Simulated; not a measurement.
Born–Oppenheimer molecular dynamics of C2H6SSi2 (11 atoms, charge 0, multiplicity 1). It goes on from the last frame of an earlier run, with new velocities.

Method: RKS B3LYP-D4/STO-3G.

```
ensemble        : NVT, Langevin thermostat
time step       : 1 fs
steps asked     : 166
set temperature : 400 K
friction        : 0.001 /fs
seed            : 503389
```

Frames 2 fs apart, positions in Å.

Velocities at 120.0 fs (Å/ps):

```
C -3.65 -0.02 -0.90
C -4.85 -9.36 -2.65
Si 0.22 -1.96 -2.86
Si -5.32 0.38 4.05
S 4.12 1.26 -1.17
H -7.82 16.17 -0.38
H 19.30 25.40 4.99
H 9.12 -12.91 -2.58
H 16.12 -6.38 13.44
H -12.42 -7.44 21.80
H -14.67 3.00 19.39
```

```xyz
11
Properties=species:S:1:pos:R:3 time_fs=120.0 energy_less_start_eV=-0.010 T=264
C -0.572 2.100 0.527
C -0.300 0.924 0.073
Si -0.100 -0.814 0.881
Si 0.617 -1.453 -1.099
S -0.032 0.500 -1.729
H -0.652 2.387 1.599
H -0.976 2.932 -0.099
H -1.280 -1.444 1.335
H 0.731 -0.879 2.080
H 2.050 -1.545 -1.273
H 0.003 -2.540 -1.820
11
Properties=species:S:1:pos:R:3 time_fs=122.0 energy_less_start_eV=-0.125 T=348
C -0.582 2.107 0.529
C -0.309 0.899 0.065
Si -0.100 -0.817 0.877
Si 0.607 -1.452 -1.091
S -0.024 0.503 -1.730
H -0.665 2.406 1.592
H -0.918 2.974 -0.090
H -1.282 -1.474 1.330
H 0.763 -0.891 2.092
H 2.027 -1.565 -1.228
H -0.026 -2.537 -1.782
11
Properties=species:S:1:pos:R:3 time_fs=124.0 energy_less_start_eV=-0.206 T=384
C -0.597 2.120 0.533
C -0.316 0.869 0.053
Si -0.097 -0.819 0.875
Si 0.597 -1.451 -1.085
S -0.016 0.507 -1.731
H -0.678 2.395 1.580
H -0.827 2.993 -0.089
H -1.311 -1.501 1.320
H 0.782 -0.896 2.067
H 2.019 -1.593 -1.189
H -0.057 -2.543 -1.753
11
Properties=species:S:1:pos:R:3 time_fs=126.0 energy_less_start_eV=-0.169 T=362
C -0.611 2.130 0.535
C -0.325 0.844 0.042
Si -0.096 -0.822 0.876
Si 0.588 -1.450 -1.080
S -0.008 0.511 -1.730
H -0.697 2.363 1.593
H -0.720 3.004 -0.107
H -1.338 -1.511 1.301
H 0.790 -0.893 2.015
H 2.024 -1.633 -1.158
H -0.087 -2.554 -1.731
11
Properties=species:S:1:pos:R:3 time_fs=128.0 energy_less_start_eV=-0.083 T=317
C -0.622 2.130 0.534
C -0.335 0.829 0.032
Si -0.096 -0.825 0.880
Si 0.580 -1.451 -1.076
S 0.000 0.516 -1.729
H -0.724 2.317 1.625
H -0.609 3.016 -0.141
H -1.345 -1.498 1.274
H 0.801 -0.883 1.967
H 2.025 -1.678 -1.136
H -0.114 -2.562 -1.712
11
Properties=species:S:1:pos:R:3 time_fs=130.0 energy_less_start_eV=-0.060 T=294
C -0.630 2.119 0.530
C -0.349 0.827 0.026
Si -0.099 -0.829 0.886
Si 0.573 -1.453 -1.074
S 0.008 0.521 -1.728
H -0.758 2.268 1.637
H -0.505 3.009 -0.160
H -1.338 -1.468 1.248
H 0.835 -0.866 1.948
H 2.012 -1.723 -1.125
H -0.134 -2.563 -1.695
11
Properties=species:S:1:pos:R:3 time_fs=132.0 energy_less_start_eV=-0.140 T=349
C -0.634 2.099 0.523
C -0.365 0.838 0.024
Si -0.103 -0.832 0.892
Si 0.569 -1.456 -1.074
S 0.015 0.526 -1.727
H -0.792 2.227 1.609
H -0.425 2.973 -0.141
H -1.335 -1.435 1.231
H 0.881 -0.849 1.956
H 1.983 -1.767 -1.125
H -0.151 -2.557 -1.682
11
Properties=species:S:1:pos:R:3 time_fs=134.0 energy_less_start_eV=-0.130 T=349
C -0.633 2.072 0.513
C -0.382 0.855 0.024
Si -0.109 -0.834 0.899
Si 0.565 -1.461 -1.075
S 0.023 0.530 -1.726
H -0.826 2.202 1.568
H -0.372 2.926 -0.092
H -1.357 -1.411 1.238
H 0.918 -0.827 1.970
H 1.956 -1.809 -1.139
H -0.169 -2.546 -1.677
11
Properties=species:S:1:pos:R:3 time_fs=136.0 energy_less_start_eV=-0.025 T=268
C -0.630 2.045 0.502
C -0.398 0.869 0.024
Si -0.114 -0.833 0.907
Si 0.562 -1.466 -1.077
S 0.030 0.534 -1.726
H -0.866 2.189 1.546
H -0.342 2.914 -0.052
H -1.399 -1.400 1.271
H 0.923 -0.803 1.972
H 1.944 -1.848 -1.165
H -0.188 -2.533 -1.680
11
Properties=species:S:1:pos:R:3 time_fs=138.0 energy_less_start_eV=0.024 T=226
C -0.626 2.024 0.495
C -0.409 0.868 0.020
Si -0.120 -0.831 0.916
Si 0.559 -1.472 -1.079
S 0.038 0.538 -1.726
H -0.912 2.184 1.550
H -0.335 2.944 -0.035
H -1.432 -1.391 1.321
H 0.892 -0.778 1.962
H 1.945 -1.879 -1.198
H -0.213 -2.526 -1.694
11
Properties=species:S:1:pos:R:3 time_fs=140.0 energy_less_start_eV=-0.098 T=308
C -0.622 2.021 0.495
C -0.414 0.848 0.011
Si -0.128 -0.828 0.924
Si 0.556 -1.478 -1.082
S 0.046 0.541 -1.725
H -0.951 2.180 1.546
H -0.359 2.976 -0.028
H -1.433 -1.374 1.379
H 0.846 -0.757 1.958
H 1.948 -1.903 -1.235
H -0.242 -2.521 -1.717
11
Properties=species:S:1:pos:R:3 time_fs=142.0 energy_less_start_eV=-0.280 T=431
C -0.620 2.032 0.502
C -0.416 0.814 -0.002
Si -0.139 -0.825 0.932
Si 0.554 -1.484 -1.085
S 0.055 0.543 -1.724
H -0.971 2.173 1.528
H -0.413 2.980 -0.020
H -1.398 -1.356 1.437
H 0.812 -0.729 1.978
H 1.945 -1.917 -1.271
H -0.267 -2.504 -1.744
```

Of the whole run (166 fs, mean temperature of the second half 295 K): The mean temperature of the second half is 26 % below the set value. A run of 0.17 ps of so small a system gives no equilibrium averages. Limits of this set-up: minimal basis.

The run took 4.6 min on 1 thread of Arm Neoverse V2, on a shared host, peak memory 0.096 GiB.
